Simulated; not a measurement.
`FC1=C(Cl)B1` + H₂ → `ClC1=CB1` + H–F at 500 K and 1 bar (hydrogenolysis of a C–F bond).

Gas-phase electronic energies from the program, PBE0-D4/def2-TZVP geometries. CBS: MP2 limit from def2 TZ/QZ plus the TZ coupled-cluster correction, frozen cores. This one scheme is used for every species.

```json
{"species": "`FC1=C(Cl)B1`", "CCSD(T)/CBS energy (Eh)": "-660.98825", "H − E (kJ/mol)": "102.0", "S (J/(mol·K))": "341.9"}
{"species": "H₂", "CCSD(T)/CBS energy (Eh)": "-1.17544", "H − E (kJ/mol)": "41.0", "S (J/(mol·K))": "145.5"}
{"species": "`ClC1=CB1`", "CCSD(T)/CBS energy (Eh)": "-561.81153", "H − E (kJ/mol)": "116.6", "S (J/(mol·K))": "316.3"}
{"species": "H–F", "CCSD(T)/CBS energy (Eh)": "-100.39570", "H − E (kJ/mol)": "39.4", "S (J/(mol·K))": "188.7"}
```

H − E and S are ideal-gas, rigid-rotor, harmonic terms from PBE0-D4/def2-TZVP. For small species the MP2-based limit differs from directly extrapolated CCSD(T) by up to some mEh (0.8 for H₂); such offsets cancel only in part. 1 Eh = 2625.50 kJ/mol, R = 8.31446 J/(mol·K).

Task: By hand: ΔE, ΔH, ΔS and ΔG.

Result: ΔE = (-561.81153) + (-100.39570) − (-660.98825) − (-1.17544) = -0.04354 Eh = -114.3 kJ/mol. Δ(H − E) = 116.6 + 39.4 − 102.0 − 41.0 = 13.0, so ΔH = -101.3 kJ/mol. ΔS = 316.3 + 188.7 − 341.9 − 145.5 = 17.6 J/(mol·K). ΔG = -101.3 − 500 × (17.6)/1000 = -110.1 kJ/mol.

Task: By hand: the equilibrium constant, and the temperature at which ΔG would vanish if ΔH and ΔS stayed fixed.

Result: log₁₀ K = −ΔG/(RT ln 10) = 11.5. ΔH and −TΔS have one sign here, so there is no such temperature.

ΔH outweighs TΔS. A doubt of 5 kJ/mol in ΔE shifts log₁₀ K by 0.5 here. These are equilibria of isolated gas molecules and say nothing of rates. Largest T1 diagnostic: 0.013 (customary marks: 0.02 for closed shells, 0.045 for open ones).

Wall-clock times of runs on species here (2 to 6 atoms): PBE0-D4/def2-TZVP relaxation (4 runs), 0.15 to 24 s each; PBE0-D4/def2-TZVP vibrational analysis (4 runs), 0.15 to 90 s each. They ran on 2 threads of Arm Neoverse V1 or Arm Neoverse V2 (where recorded). Some hosts were shared, and the program was a development build.
